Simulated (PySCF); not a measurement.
# Spinor energies of Am⁵⁰⁺ (americium, charge +50)

Start: [Kr] 4d9; 4d3/2 filled at m_j = -3/2, -1/2, +1/2, +3/2; 4d5/2 filled at m_j = -3/2, -1/2, +1/2, +3/2, +5/2. Calculated with PySCF 2.14 in an even-tempered Gaussian basis (16 s from 7.4 bohr⁻², ratio 2.8; 14 p from 9.6 bohr⁻², ratio 2.8; 9 d from 9.6 bohr⁻², ratio 2.8; 3 f from 42 bohr⁻², ratio 3): generalised Hartree-Fock with the X2C-1e Hamiltonian and a Gaussian nucleus; one run each with spin-orbit coupling (SO) switched off, then screened by Boettger's factors.

| spinor shell | electrons | ε, spin-free (eV) | ε, screened SO (eV) | weight of nominal j (screened SO) | rms radius, screened SO (bohr) |
| --- | --- | --- | --- | --- | --- |
| 1s1/2 | 2 | -128247.2 | -128150.3 | 1.000 | 0.0145 |
| 2s1/2 | 2 | -26447.9 | -26416.9 | 1.000 | 0.0590 |
| 2p1/2 | 2 | -22229.7 | -25566.1 | 1.000 | 0.0492 |
| 2p3/2 | 4 | -22229.7 | -21072.3 | 1.000 | 0.0592 |
| 3s1/2 | 2 | -8619.5 | -8609.2 | 1.000 | 0.149 |
| 3p1/2 | 2 | -7434.2 | -8226.3 | 1.000 | 0.142 |
| 3p3/2 | 4 | -7434.2 | -7149.3 | 1.000 | 0.161 |
| 3d3/2 | 4 | -6439.4 | -6565.8 | 1.000 | 0.139 |
| 3d5/2 | 6 | -6439.4 | -6348.9 | 1.000 | 0.144 |
| 4s1/2 | 2 | -3801.0 | -3797.4 | 1.000 | 0.309 |
| 4p1/2 | 2 | -3368.4 | -3625.9 | 1.000 | 0.307 |
| 4p3/2 | 4 | -3368.4 | -3273.8 | 1.000 | 0.343 |
| 4d3/2 | 4 | -2978.8 | -3018.8 | 0.999 | 0.324 |
| 4d5/2 | 5 | -2978.8 | -2949.7 | 0.999 | 0.333 |

```json
{"quantity": "E (hartree)", "spin-free": "-28622.97434", "screened SO": "-28730.10924"}
{"quantity": "M_J", "spin-free": "5/2", "screened SO": "5/2"}
{"quantity": "⟨J²⟩", "spin-free": "8.750", "screened SO": "8.750"}
{"quantity": "⟨L²⟩", "spin-free": "6.000", "screened SO": "6.273"}
{"quantity": "⟨S²⟩", "spin-free": "0.750", "screened SO": "1.023"}
```

Each row is a mean over spinors that exchange with the open shell spreads.

Breit and QED terms are absent; they matter most for the inner s and p1/2 levels.

Densities and radii are taken from the X2C orbitals without a picture-change correction, which distorts them close to the nucleus.

Without spin-orbit coupling the j labels of p, d and f shells carry no meaning; the spin-free column gives the mean over the occupied spinors of each nl shell.

Two timed runs behind this took 8.8 s of wall time each, on one thread of Arm Neoverse N1. The hosts were shared, so the times are rough. Work shared with other runs, such as the integrals, isn't counted.
